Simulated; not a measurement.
Someone proposes this structure and relaxes it. [BH2(OH)2]−, start shape: tetrahedral; pre-relaxed with B3LYP (VWN5)-D3(BJ)/def2-TZVPD. The geometry shown is the pre-relaxed one.

```xyz
7

B      0.1499     0.0000     0.4105
H      0.1117     0.0000     1.6428
H      1.3346     0.0000    -0.0154
O     -0.5354     1.2535    -0.0579
H     -0.2627     1.4343    -0.9611
O     -0.5354    -1.2535    -0.0579
H     -0.2627    -1.4343    -0.9611
```
Charge -1, spin multiplicity 1.

Task: Does this structure survive relaxation with frozen-core MP2/def2-TZVPD, restricted, and what comes out?

Result: After 6 energy evaluations the energy has fallen by 0.05 kcal/mol and the intended bonds are there, in a shape that is tetrahedral. The end point (Cs): first-order saddle, 103i cm⁻¹. The lowest imaginary mode moves mainly H7, H5. The symmetry of the start probably held the run here.
Displaced along the imaginary mode, the structure relaxes by a further 0.20 kcal/mol and now the bonds are those of the previous point, in a shape that is tetrahedral (now against before: another conformation, H–O–B–O torsions 50/133° against 82°). The end point (C1): minimum.

Final geometry:
Bond lengths (Å): B1–H2 1.237, B1–H3 1.257, B1–O4 1.518, B1–O6 1.492, O4–H5 0.962, O6–H7 0.965; angles (°): H2–B1–H3 110.2, H2–B1–O4 111.7, H2–B1–O6 106.6, H3–B1–O4 107.3, H3–B1–O6 112.0, O4–B1–O6 109.1, B1–O4–H5 106.3, B1–O6–H7 105.8.

Another start of this set ends 1.67 kcal/mol lower at this level (tetrahedral; that end against this one: another conformation, H–O–B–O torsions 61° against 50/133°; C2). Bonds are judged by distance (1.2 times the sum of covalent radii, 1.32 for bridging hydrogen, 1.5 where pieces are held stiffly; atoms across a flat four-ring of two O, N, S or halogen bridges, and doubly bridged s-block atoms, are not joined).
